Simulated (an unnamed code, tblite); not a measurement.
Isomers of Au4Cl3 (doublet), found by a short tight-binding search and relaxed with r2SCAN-D4/def2-SVP in the unnamed code.

In the def2 sets Au takes a core potential; there is no spin–orbit coupling. The xTB rows come from tblite. B3LYP takes the VWN-RPA correlation. Correlated methods freeze 15 core orbitals; core or outer-core shells of Au are correlated, in sets that lack core-valence functions.

Other spin states weren't relaxed.

A:

```tsv
atom	x (Å)	y (Å)	z (Å)
Au1	-3.431	-0.163	0.977
Au2	-1.037	-1.159	1.183
Au3	-1.599	1.040	-0.424
Au4	1.154	0.055	-0.328
Cl5	1.241	-1.890	1.201
Cl6	3.417	0.149	-0.990
Cl7	0.255	1.968	-1.618
```

B:

```xyz
7

Au   -1.0597   -1.8907    0.1159
Au    0.3028    0.5626    1.6059
Au    1.2487    2.2364   -1.3076
Au    0.0222    0.0171   -1.7219
Cl   -0.8063   -1.3831    2.3972
Cl    1.4383    2.5566    1.1361
Cl   -1.1461   -2.0990   -2.2257
```

Q: Estimate which lies lowest at each level, and how far above it the others are (eV).

A: 
```
               level     A     B
            GFN1-xTB  0.46  0.00
            GFN2-xTB  0.52  0.00
        HF/def2-TZVP  1.55  0.00
     PBE-D4/def2-SVP  0.57  0.00
    PBE-D4/def2-TZVP  0.54  0.00
   BLYP-D4/def2-TZVP  0.57  0.00
 r2SCAN-D4/def2-TZVP  0.59  0.00
  B3LYP-D4/def2-TZVP  0.75  0.00
    PBE0-D4/def2-SVP  0.80  0.00
   PBE0-D4/def2-TZVP  0.77  0.00
r2SCAN0-D4/def2-TZVP  0.82  0.00
   RPA@PBE/def2-TZVP  0.63  0.00
       MP2/def2-TZVP  0.61  0.00
```
Point groups (tolerance 0.1 Å): A C2v, B Cs. Lower isomers may exist.

Run times (inputs of 7 atoms), wall time on Arm Neoverse V1: r2SCAN0-D4/def2-TZVP single point in the unnamed code (2 runs), 41 to 47 s each on 4 threads. The hosts were shared, so the times are rough. The unnamed code was a development build.
